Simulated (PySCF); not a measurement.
Order these species by their calculated properties.

All species are isolated and taken at one optimised geometry, non-relativistic unless stated; the electronic structure was computed with PySCF and density fitting.

Dipoles, sizes and rotational constants follow the conformer. The torsions of the flexible species, by atom-mapped SMILES:
- `[CH3:1][Si@H:2]([SiH3:3])[Si@@H:4]([CH3:5])[SiH3:6]`: C1–Si2–Si4–C5 141°
- `[F:1][CH:2]([F:3])[C@@:4]1([F:5])[SiH2:6][C@@H:7]1[N:8]([SiH3:9])[SiH3:10]`: F1–C2–C4–F5 -144°, Si6–C7–N8–Si9 68°
- `[CH3:1][C:2]#[C:3][CH2:4][NH:5][Si@@H:6]([NH2:7])[F:8]`: C3–C4–N5–Si6 156°, C4–N5–Si6–N7 -171°, H–N7–Si6–N5 180°, H–N7–Si6–N5 42°
- `[CH3:1][Si@H:2]([SiH3:3])[SiH2:4][CH2:5][SiH3:6]`: C1–Si2–Si4–C5 -153°, Si2–Si4–C5–Si6 -61°
- `[CH2:1]=[CH:2][c:3]1[n:4][c:5]([O:6][SiH2:7][NH2:8])[n:9][o:10]1`: C1–C2–C3–N4 0°, N4–C5–O6–Si7 -179°, C5–O6–Si7–N8 -45°, H–N8–Si7–O6 180°, H–N8–Si7–O6 41°
- `[CH3:1][CH2:2][O:3][C@@:4]1([F:5])[CH2:6][O:7][CH:8]=[C:9]1[F:10]`: C1–C2–O3–C4 -169°, C2–O3–C4–F5 64°
- `[CH2:1]=[CH:2][C@@H:3]([CH3:4])[C:5]1[O:6]/[C:7]1=[CH:8]/[Cl:9]`: C1–C2–C3–C4 136°, C2–C3–C5–O6 63°
- `[CH3:1]/[N:2]=[CH:3]\[SiH:4][PH2:5]`: N2–C3–Si4–P5 166°, H–P5–Si4–C3 149°, H–P5–Si4–C3 55°
- `[CH3:1][SiH2:2][C@:3]([CH3:4])([CH2:5][OH:6])[O:7][SiH3:8]`: C1–Si2–C3–C4 173°, Si2–C3–C5–O6 38°, Si2–C3–O7–Si8 -93°, H–O6–C5–C3 68°

(1) Rank by dipole moment, highest first (PBE0/pcSseg-1 at GFN2-xTB geometries).
A. `[Si@H](C)([SiH3])[Si@@H]([SiH3])C`
B. `C[Si@H]([SiH3])[SiH2]C[SiH3]`
C. `FC(F)[C@@]1(F)[SiH2][C@@H]1N([SiH3])[SiH3]`
D. `CC#CCN[Si@@H](N)F`

(2) By how much do the two ends of that ranking differ?

(3) Rank by smallest rotational constant, lowest first (GFN2-xTB).
A. `C=Cc1nc(O[SiH2]N)no1`
B. `C=C[C@H]([C]1O/C1=C/Cl)C` [radical]
C. `CCO[C@@]1(F)COC=C1F`
D. `C([SiH3])[SiH2][Si@H](C)[SiH3]`
E. `C/N=C\[SiH]P` [radical]

(4) Give the two extremes of that set in cm⁻¹.

(5) Rank by HOMO energy, highest first (PBE0/pcSseg-1 at GFN2-xTB geometries).
A. `CC#CCN[Si@@H](N)F`
B. `CCO[C@@]1(F)COC=C1F`
C. `C=Cc1nc(O[SiH2]N)no1`
D. `FC(F)[C@@]1(F)[SiH2][C@@H]1N([SiH3])[SiH3]`
E. `C[Si@H]([SiH3])[Si@@H](C)[SiH3]`
F. `C[SiH2][C@](C)(CO)O[SiH3]`

(6) By how much do the two ends of that ranking differ?

(7) Rank by HOMO–LUMO gap, lowest first (PBE0/pcSseg-1 at GFN2-xTB geometries).
A. `N(CC#CC)[Si@H](F)N`
B. `C[Si@H]([SiH3])[Si@@H](C)[SiH3]`
C. `FC(F)[C@@]1(F)[SiH2][C@@H]1N([SiH3])[SiH3]`
D. `C[SiH2][C@](C)(CO)O[SiH3]`
E. `C[Si@H]([SiH3])[SiH2]C[SiH3]`
F. `C=Cc1nc(O[SiH2]N)no1`

Answers

(1) D (2.00 D), C (1.61 D), B (1.02 D), A (0.48 D).

(2) By 1.52 D, between `CC#CCN[Si@@H](N)F` and `C[Si@H]([SiH3])[Si@@H](C)[SiH3]`.

(3) A (0.513 GHz), D (0.613 GHz), B (0.694 GHz), C (0.847 GHz), E (1.142 GHz).

(4) `C=Cc1nc(O[SiH2]N)no1`: 0.0171 cm⁻¹; `C/N=C\[SiH]P` [doublet state]: 0.0381 cm⁻¹.

(5) D (-6.63 eV), B (-6.77 eV), A (-6.96 eV), F (-7.23 eV), C (-7.44 eV), E (-7.82 eV).

(6) By 1.19 eV, between `FC(F)[C@@]1(F)[SiH2][C@@H]1N([SiH3])[SiH3]` and `C[Si@H]([SiH3])[Si@@H](C)[SiH3]`.

(7) F (5.64 eV), C (6.16 eV), B (6.94 eV), E (7.35 eV), D (7.68 eV), A (8.07 eV).

Time and hardware: 9 timed runs behind this (inputs of 12 to 22 atoms) needed 39 s to 2.2 min of wall time each (median 68 s), on one thread of various Arm Neoverse processors. The hosts were shared, so the times are rough.
